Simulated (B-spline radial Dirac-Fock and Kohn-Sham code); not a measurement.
Magnetic form factor of the 4d shell of Mt⁷¹⁺

System: meitnerium as Mt⁷¹⁺ in the configuration [Kr] 4d2 (predicted ground configuration).

Method: configuration-average Dirac-Fock orbitals. Computed with an atomic code on a B-spline grid. ⟨j_K⟩ is the integral of the 4d radial density with the spherical Bessel function j_K(4πsr), s = sin θ/λ.

| s (Å⁻¹) | ⟨j0⟩ | ⟨j2⟩ | ⟨j4⟩ |
| --- | --- | --- | --- |
| 0 | 1.0000 | 0.0000 | 0.0000 |
| 0.05 | 0.9988 | 0.0005 | 0.0000 |
| 0.1 | 0.9951 | 0.0020 | 0.0000 |
| 0.15 | 0.9890 | 0.0044 | 0.0000 |
| 0.2 | 0.9806 | 0.0077 | 0.0000 |
| 0.25 | 0.9698 | 0.0120 | 0.0001 |
| 0.3 | 0.9568 | 0.0172 | 0.0001 |
| 0.35 | 0.9415 | 0.0231 | 0.0002 |
| 0.4 | 0.9243 | 0.0299 | 0.0003 |
| 0.45 | 0.9050 | 0.0373 | 0.0005 |
| 0.5 | 0.8839 | 0.0454 | 0.0008 |
| 0.6 | 0.8366 | 0.0632 | 0.0016 |
| 0.7 | 0.7836 | 0.0827 | 0.0028 |
| 0.8 | 0.7260 | 0.1031 | 0.0046 |
| 0.9 | 0.6652 | 0.1239 | 0.0071 |
| 1 | 0.6024 | 0.1444 | 0.0104 |
| 1.1 | 0.5389 | 0.1638 | 0.0144 |
| 1.2 | 0.4758 | 0.1818 | 0.0193 |
| 1.4 | 0.3555 | 0.2110 | 0.0315 |
| 1.6 | 0.2487 | 0.2294 | 0.0464 |

Radial moments of the shell: ⟨r²⟩ = 0.06646, ⟨r⁴⟩ = 0.006432, ⟨r⁶⟩ = 0.0008074 in powers of bohr.
